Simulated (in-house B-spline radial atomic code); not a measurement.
Group 15, neutral atoms: the gap between the outer s and p levels

Computed with an all-electron radial atomic-structure program (B-spline basis): non-relativistic Hartree-Fock (point nucleus) and Dirac-Hartree-Fock (finite nucleus), averages of the listed configurations; Dirac values are occupation-weighted means over j unless j is named.

| ion | configuration | ε(s) NR | ε(s) Dirac | gap NR | gap Dirac | spin-orbit splitting |
| --- | --- | --- | --- | --- | --- | --- |
| N | [He] 2s2 2p3 | -26.22 | -26.25 | 12.38 | 12.42 | 0.019 |
| P | [Ne] 3s2 3p3 | -19.22 | -19.31 | 9.682 | 9.779 | 0.0564 |
| As | [Ar] 3d10 4s2 4p3 | -18.92 | -19.4 | 9.932 | 10.44 | 0.284 |
| Sb | [Kr] 4d10 5s2 5p3 | -16.03 | -17.07 | 7.883 | 8.964 | 0.643 |
| Bi | [Xe] 4f14 5d10 6s2 6p3 | -15.19 | ? | 7.401 | ? | ? |
| Mc | [Rn] 5f14 6d10 7s2 7p3 | -13.6 | -23.35 | 6.298 | 15.4 | 6.27 |

Energies in eV; the gap is ε(p) - ε(s), and the splitting is ε(l + 1/2) - ε(l - 1/2) of that shell. These are orbital energies, not promotion energies or level intervals; in light atoms the splitting exceeds the observed fine structure.

Q: What are the Dirac values for Bi?

A: ε(6s) = -18.67 eV, a gap of 10.86 eV and a 6p splitting of 2.1 eV.

Q: What does the relativistic change of the gap mean for the chemistry?

A: In Bi relativity widens the s-p gap by 3.46 eV, as 6s falls by 3.48 eV. An s pair that is harder to promote or remove is part of the inert-pair effect of the heavy p-block elements.

Cost: 12 timed runs behind this took 0.03 to 2.9 s of wall time each (median 0.55 s), on one thread (processor not recorded).
